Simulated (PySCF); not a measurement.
Series: para-carborane with X on both carbons. All species are isolated molecules in the gas phase. Each species was relaxed from one start; no search for lower structures was made at this level.

These are CAM-B3LYP-D3(BJ)/def2-SVP // PBE0-D3(BJ)/def2-SVP run with PySCF 2.14.0 values and carry that method's errors. All candidates: neutral, multiplicity 1. 

```yaml
dipole_moment: 0.00 D
LUMO: 1.05 eV
HOMO–LUMO gap: 11.34 eV
```

Which member has these values?
A. 1,12-(CN)2-para-carborane
B. 1,12-H2-para-carborane
C. 1,12-(ethynyl)2-para-carborane

B, 1,12-H2-para-carborane. The others give 1,12-(CN)2-para-carborane: 0.00 D, -0.66 eV, 10.53 eV; 1,12-(ethynyl)2-para-carborane: 0.00 D, 0.14 eV, 9.55 eV
